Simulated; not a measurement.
Excited configurations of Sg I: one electron is placed in a higher orbital outside [Rn] 5f14 6d3 7s2. The ground configuration is [Rn] 5f14 6d4 7s2. Calculated with a radial shooting solver on a logarithmic mesh with Libxc functionals: non-relativistic Kohn-Sham, PBE, spin-unpolarised, spherical densities, point nucleus; relativity is left out, which matters for an element this heavy. Excitation = E - E(ground); binding = E(ion) - E, where the ion is the core of charge +1; n* = 1/sqrt(2 binding) in atomic units, and the quantum defect is n - n*.

outer orbital,excitation (eV),binding (eV),quantum defect,<r> (bohr)
6f,9.605,0.933,2.181,16.59
7p,5.823,4.715,5.301,4.622
7d,8.847,1.691,4.163,9.669
7f,9.876,0.662,2.467,27.67

The Delta-SCF ionisation energy is 10.538 eV (NIST Atomic Spectra Database: 7.8 eV, semi-empirical). Self-interaction in the functional shifts the binding energies and quantum defects, so they are the method's values and not measured ones. Relativity is left out here, which matters for elements this heavy. Spin polarisation and multiplet splitting are left out, so open shells lie too high by an amount that depends on their filling.

Beside tabulated values, note that spin-unpolarised runs miss the spin-polarisation part of the exchange energy of open shells.

Run times: 6 timed runs behind this took 0.15 to 0.23 s of wall time each (median 0.17 s), on one thread (processor not recorded).
